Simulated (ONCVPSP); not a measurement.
Sr (Z = 38): ONCV pseudisation with LDA (Perdew-Wang 92), scalar-relativistic reference atom.

| Quantity | Value |
| --- | --- |
| Element | strontium (Sr) |
| Generator | ONCVPSP 4.0.1 |
| Type | optimised norm-conserving Vanderbilt (ONCV) |
| Functional | LDA (Perdew-Wang 92) |
| Relativity | scalar-relativistic |
| Frozen core | [Ar] 3d10 |
| Valence charge | 10 |
| Reference configuration | 4s2 4p6 5s2 |
| Partial waves | 4s+5s: rc 2.40 bohr, ncon 4, nbas 7, qcut 5 1/bohr, 2 projectors; 4p: rc 1.80 bohr, ncon 4, nbas 8, qcut 6.3 1/bohr, 1 projector; d scattering state at 0.08 Ha: rc 1.80 bohr, ncon 4, nbas 7, qcut 5.6 1/bohr, local |
| Local potential | the d channel |
| Core correction | polynomial model core, fcfact 0.2 |

In the d channel the program set the typed energies aside and used 0.050 Ha.

All-electron outer shells of the reference configuration (LDA (PZ), scalar-relativistic, ld1.x):

```tsv
shell	level (eV)	outermost node (bohr)	outermost maximum (bohr)
4s	-40.91	0.59	1.19
4p	-22.85	0.61	1.32
5s	-3.64	1.65	3.62
```

**Question.** Does the generator finish with these settings?

**Answer.** Yes, a potential is produced and its reference levels are reproduced.

**Question.** Estimate the cutoffs (Ha) at which the residual kinetic energy of the hardest occupied pseudo-wave falls to 1 and 0.1 mHa per electron.

**Answer.** 13 Ha and 17 Ha.

**Question.** Does the potential have ghost states?

**Answer.** No bound ghost flagged; no localised positive-energy state flagged.

**Question.** Which valence shell sets the plane-wave cutoff?

**Answer.** 4p: 13 Ha for 1 mHa per electron, against 7 Ha for 4s.

**Question.** Tests: 4s2 4p6 5s1; 4s2 4p6 5s0; 4s2 4p6 5s1.5; 4s2 4p6 5s0 5p2. Which has the largest error in its energy relative to the reference configuration, and how large is it?

**Answer.** 4s2 4p6 5s0 5p2, with -9.9 meV (all-electron minus pseudo) on +4.92 eV.

Time and hardware: the ONCVPSP run behind this took 2.7 s of wall time on one thread (processor not recorded).
